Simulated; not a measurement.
The numbers below are computed, except where a source is named.
Initial-state core-level shifts of the radon ion Rn2+ when its valence configuration changes from [Hg] 6p4. Level of theory: Dirac Kohn-Sham, PBEsol, spin-unpolarised, spherical densities, point nucleus; open shells are shared between the two j in proportion to 2j + 1 (a radial shooting solver on a logarithmic mesh with Libxc functionals). Shifts are changes of the shell-averaged eigenvalues in eV (positive: less bound).

| valence | 2s | 2p | 3p | 3d |
|---|---|---|---|---|
| [Xe] 4f14 5d10 6s1 6p5 | -1.730 | -1.725 | -1.741 | -1.739 |
| [Xe] 4f13 5d10 6s1 6p6 | -27.638 | -27.409 | -30.020 | -29.923 |
| [Xe] 4f12 5d10 6s2 6p6 | -52.709 | -52.253 | -57.487 | -57.310 |
| [Xe] 4f13 5d10 6s2 6p5 | -25.949 | -25.726 | -28.318 | -28.223 |
| [Xe] 4f13.5 5d10 6s1.5 6p5 | -13.731 | -13.619 | -14.916 | -14.866 |
| [Xe] 4f14 5d8 6s2 6p6 | -15.438 | -15.415 | -15.015 | -15.121 |
| [Xe] 4f13.5 5d10 6s2 6p4.5 | -12.872 | -12.762 | -14.051 | -14.002 |

Timing: 8 timed runs behind this took 0.24 to 0.26 s of wall time each (median 0.26 s), on one thread (processor not recorded).
